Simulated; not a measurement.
Reactions of C2H8O3Si2 (`O[SiH2]C=C[SiH](O)O`).

Gas-phase electronic energies from the program, PBE0-D4/def2-TZVP geometries. CBS: MP2 limit from def2 TZ/QZ plus the TZ coupled-cluster correction, frozen cores. This one scheme is used for every species. Double bonds are as drawn, so ΔE can hold a change between cis and trans. DFT in def2-TZVPP. For Br, Ge outer-core shells are correlated without core-valence functions, which leaves a few kJ/mol of doubt a bond. Scalar relativity is left out up to krypton. Each species was taken in one conformer, which may not be the lowest.

```tsv
reaction	CCSD(T)/CBS(def2) (kcal/mol)
`O[SiH2]/C=C\[SiH](O)O` + `FCCl` → `O[SiH2]C(F)Cl` + `C=C[SiH](O)O`	3.4
`O[SiH2]/C=C\[SiH](O)O` + `O[SiH](Cl)Cl` → `O[SiH2]O[SiH](Cl)Cl` + `C=C[SiH](O)O`	?
`O[SiH2]/C=C\[SiH](O)O` + `O[SiH2][O][GeH2][OH]` → `O[SiH2]O[SiH](O)O` + `O[SiH2]/C=[CH]\[GeH2][OH]`	-16.9
`O[SiH2]/C=C\[SiH](O)O` → `C=C[Si](O)(O)O[SiH3]`	?
`O[SiH2]/C=C\[SiH](O)O` → `C=C[SiH](O)O` + `O[SiH]`	44.7
`O[SiH2]/C=C\[SiH](O)O` + `CO[SiH2]N` → `CO[SiH2]N[SiH2]O` + `C=C[SiH](O)O`	-17.3
`O[SiH2]/C=C\[SiH](O)O` + `FB([SiH3])Br` → `O[SiH2]B(F)Br` + `O[SiH](O)/C=C/[SiH3]`	2.8
`O[SiH2]/C=C\[SiH](O)O` + SiH₄ → `O[SiH](O)/C=C/[SiH3]` + `O[SiH3]`	2.8
`O[SiH2]/C=C\[SiH](O)O` → `O/C=C/[SiH2]O` + `O[SiH]`	84.6
`O[SiH2]/C=C\[SiH](O)O` + `CN[SiH2]O` → `CN([SiH2]O)[SiH2]O` + `C=C[SiH](O)O`	?
```

Task: Fill in the missing values. (Estimate.)

Result: Computed: `O[SiH2]/C=C\[SiH](O)O` + `O[SiH](Cl)Cl` → `O[SiH2]O[SiH](Cl)Cl` + `C=C[SiH](O)O`: -30.6 kcal/mol; `O[SiH2]/C=C\[SiH](O)O` → `C=C[Si](O)(O)O[SiH3]`: -31.8 kcal/mol; `O[SiH2]/C=C\[SiH](O)O` + `CN[SiH2]O` → `CN([SiH2]O)[SiH2]O` + `C=C[SiH](O)O`: -16.4 kcal/mol.

Largest T1 diagnostic: 0.016, for `O[SiH]`.

Wall-clock times of runs on species here (4 to 15 atoms): PBE0-D4/def2-TZVPP single point (21 runs), 0.3 to 29 s each on 2 to 4 threads, plus one NVIDIA H100 GPU for 8 of the runs; PBE0-D4/def2-TZVP vibrational analysis (8 runs), 6 s to 2.4 min each on 2 to 4 threads. They ran on various AMD EPYC, Arm Neoverse and Intel Xeon processors (where recorded). Some hosts and some GPUs were shared, and the program was a development build.
